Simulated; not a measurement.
`C[SiH2][BH][ZnH]` + `NBCl` → `C[SiH2]BN` + `Cl[BH][ZnH]`  (redistribution)

Gas-phase electronic energies from the program, PBE0-D4/def2-TZVP geometries. CCSD(T)/CBS adds triple-zeta CCSD(T) − MP2 to the extrapolated MP2 energy (def2 sets, frozen cores). Scalar relativity is left out up to krypton. Each species was taken in one conformer, which may not be the lowest.

```tsv
species	CCSD(T)/CBS(def2) energy (Eh)
`C[SiH2][BH][ZnH]`	-2134.46081
`NBCl`	-541.16722
`C[SiH2]BN`	-411.48345
`Cl[BH][ZnH]`	-2264.14522
```

(1) Work out ΔE.

Largest T1 diagnostic among the species: 0.015.

## Answers

(1) ΔE = (-411.48345) + (-2264.14522) − (-2134.46081) − (-541.16722) = -0.00064 Eh = -0.4 kcal/mol.

In def2-TZVPP, CCSD(T) changes the Hartree–Fock value by −1.7 kcal/mol (the triples alone add −0.4 kcal/mol) and MP2 changes it by −1.6 kcal/mol. From PBE to PBE0 (25 % exact exchange), in def2-TZVPP and without D4, ΔE moves by +0.8 kcal/mol.

Wall-clock times of runs on species here: CCSD(T)/def2-TZVPP single point (2 runs), 26 s to 10 min each. They ran on 2 threads of Arm Neoverse V2 (where recorded). Some shared hosts; development build.
